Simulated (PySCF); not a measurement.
# Core-level binding energies of `CC[C@@H]1C=C[C@@H](OC)[GeH2]1`

Species: C7H14GeO.
Geometry (PBE0-D3(BJ)/def2-SVP, Å), atoms numbered from 1 in this order:
```
atom  x, y, z in Å
C1    -3.4668   -0.4640   -0.1467
C2    -2.4264    0.6422   -0.0941
C3    -1.0849    0.1864    0.4795
C4    -0.0739    1.2956    0.6019
C5     1.1852    1.1581    0.1596
C6     1.6312   -0.1441   -0.4624
O7     2.5103   -0.8926    0.3501
C8     3.8044   -0.3782    0.4284
Ge9   -0.0841   -1.1242   -0.6131
H10   -4.4332   -0.0940   -0.5210
H11   -3.6375   -0.8980    0.8517
H12   -3.1480   -1.2840   -0.8111
H13   -2.2685    1.0555   -1.1059
H14   -2.8125    1.4811    0.5140
H15   -1.2633   -0.2429    1.4838
H16   -0.3953    2.2386    1.0642
H17    1.8983    1.9839    0.2649
H18    2.1036    0.0416   -1.4490
H19    4.4113   -1.0868    1.0100
H20    4.2625   -0.2657   -0.5752
H21    3.8461    0.6058    0.9334
H22   -0.6169   -1.1425   -2.0612
H23   -0.0170   -2.5534   -0.0552
```

Computed, not measured: PySCF 2.14.0, delta-SCF UKS SCAN, pcX-2 on the ionised atom, pcseg-1 elsewhere, spin-free X2C. Binding energies are ΔSCF values: E(core-ionised, relaxed orbitals) − E(ground state) at a fixed geometry, referred to the vacuum level.

Problem. What binding energy does each computed site have?

Solution. 
```json
{"atom(s)": "O7", "bonded to": "2 C", "level": "O 1s", "binding energy (eV)": "537.92", "above the level's lowest (eV)": "0.00", "count": "1"}
{"atom(s)": "C8", "bonded to": "O and 3 H", "level": "C 1s", "binding energy (eV)": "291.87", "above the level's lowest (eV)": "+1.94", "count": "1"}
{"atom(s)": "C6", "bonded to": "O, C, H and Ge", "level": "C 1s", "binding energy (eV)": "291.24", "above the level's lowest (eV)": "+1.31", "count": "1"}
{"atom(s)": "C1", "bonded to": "C and 3 H", "level": "C 1s", "binding energy (eV)": "290.48", "above the level's lowest (eV)": "+0.55", "count": "1"}
{"atom(s)": "C2", "bonded to": "2 C and 2 H", "level": "C 1s", "binding energy (eV)": "290.44", "above the level's lowest (eV)": "+0.51", "count": "1"}
{"atom(s)": "C4", "bonded to": "C (double bond), C and H", "level": "C 1s", "binding energy (eV)": "290.16", "above the level's lowest (eV)": "+0.23", "count": "1"}
{"atom(s)": "C3", "bonded to": "2 C, H and Ge", "level": "C 1s", "binding energy (eV)": "290.01", "above the level's lowest (eV)": "+0.08", "count": "1"}
{"atom(s)": "C5", "bonded to": "C (double bond), C and H", "level": "C 1s", "binding energy (eV)": "289.93", "above the level's lowest (eV)": "0.00", "count": "1"}
```

Lowest listed C 1s: C5, bonded to C (double bond), C and H. Highest, 1.94 eV above it: C8, bonded to O and 3 H. Summing the Pauling electronegativity differences to the bonded atoms, each weighted by its formal bond order, gives -0.35 for the lowest site and -0.16 for the highest; the largest sum, 0.00, belongs to C6, 0.63 eV below the top. The smallest sum, -1.05, belongs to C1, 0.55 eV above the lowest. The values 290.44 and 290.48 eV lie too close for their order to be trusted.

Problem. What is the longest wavelength that can ionise C 1s of C4 vertically?

Solution. λ = hc/E = 12398.42 eV Å / 290.16 eV = 42.730 Å.

Problem. Give the binding energy of C 1s of C4 in hartree and in kJ/mol.

Solution. 290.16 eV = 10.6632 Eh = 27996 kJ/mol.

No level of germanium is listed. Isolated species at its PBE0-D3(BJ)/def2-SVP geometry (one conformer only).

On Arm Neoverse N1, one thread, shared host with 64 logical CPUs at a one-minute load of 56, this took 5.1 min wall and 1.1 GiB of memory at its peak.
